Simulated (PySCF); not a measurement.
**Electric field gradients of InEt2(NH2) (C[CH2][In]([NH2])[CH2]C, C₄H₁₂InN)**

Geometry:
```
atom   x (Å)   y (Å)   z (Å)
 In1  -0.362  -0.132   0.323
  C2   1.792  -0.328   0.085
  C3   2.348  -1.651   0.597
  H4   2.256   0.525   0.609
  H5   2.023  -0.185  -0.983
  H6   3.440  -1.724   0.456
  H7   2.153  -1.789   1.673
  H8   1.898  -2.515   0.081
  C9  -1.770   1.415  -0.275
 C10  -1.381   2.208  -1.517
 H11  -1.887   2.084   0.594
 H12  -2.745   0.918  -0.409
 H13  -2.129   2.981  -1.764
 H14  -0.416   2.725  -1.392
 H15  -1.283   1.564  -2.406
 N16  -1.181  -1.729   1.277
 H17  -2.164  -1.838   1.496
 H18  -0.649  -2.515   1.632
```

[PySCF integrals, density fitting: field gradients with picture change; PBE0/pcSseg-1 (x2c-TZVPall-2c with s functions decontracted on In), two-component X2C with spin–orbit coupling (screened-nuclear two-electron part), no solvent, Gaussian nuclear model, PBE0-D3(BJ)/def2-SVP geometry]

Quadrupole moments (barn): 115In 0.77, 14N 0.02044.

Question: Give Vzz, the asymmetry η and eQq/h.

Answer: 
```csv
nucleus,atoms,Vzz (au),η,eQq/h (MHz)
115In,In1,5.602,0.29,1013.6
14N,N16,-0.866,0.38,-4.16
```

Question: What do the heavy atoms' gradients become without picture change?

Answer: 
```tsv
atoms	with picture change	without
In1	5.602	6.140
```

Vzz in au. Without picture change the untransformed operator acts on decoupled orbitals, whose amplitude near the nucleus is too large.

Time and hardware: the PySCF run behind this (18 atoms in its input) took 2.1 min (wall time) on one thread of Intel Xeon 6975P-C, with a peak memory of 1.5 GiB. The host was shared with other jobs, which can slow a run.
